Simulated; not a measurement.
Wavefunction ladder for `[SiH3]CC([SiH3])Cl`

```xyz
14

Si    1.388   -1.266   -0.499
C    -0.372   -0.666   -0.826
C    -1.033    0.037    0.342
Si   -0.255    1.680    0.872
Cl   -2.757    0.425   -0.052
H     1.453   -1.966    0.812
H     1.773   -2.214   -1.577
H     2.355   -0.138   -0.484
H    -0.356   -0.012   -1.704
H    -0.963   -1.545   -1.106
H    -1.091   -0.632    1.204
H    -0.191    2.576   -0.309
H     1.122    1.435    1.381
H    -1.074    2.287    1.948
```

Total charge 0; spin multiplicity 1. All single points use the PBE0-D4/def2-TZVP geometry. It is one conformer, not always the lowest. Frozen core, restricted reference. CBS rows extrapolate triple and quadruple zeta; past MP2 they add the triple-zeta difference.

| basis | HF (Eh) | MP2 corr. |
| --- | --- | --- |
| def2-TZVPP | -1118.39486 | -0.79818 |
| def2-QZVPP | -1118.42945 | -0.85833 |

Problem. Estimate the CCSD correlation energy and the (T) correction in each basis where they were run (hartree).

Solution. 
```json
{"basis": "def2-TZVPP", "CCSD corr.": "-0.87385", "(T)": "-0.03501"}
{"basis": "CBS(def2)", "CCSD corr.": "-0.97856", "(T)": "as TZ"}
```

Wall-clock times of runs on this molecule (14 atoms): PBE0-D4/def2-TZVPP single point, 1.8 s; MP2/def2-QZVPP single point, 4 s; PBE0-D4/def2-TZVP relaxation, 20 s. They ran on one NVIDIA H100 GPU, with 2 threads of AMD EPYC 7R13. The hosts and some GPUs were shared, so the times are rough. The program was a development build.
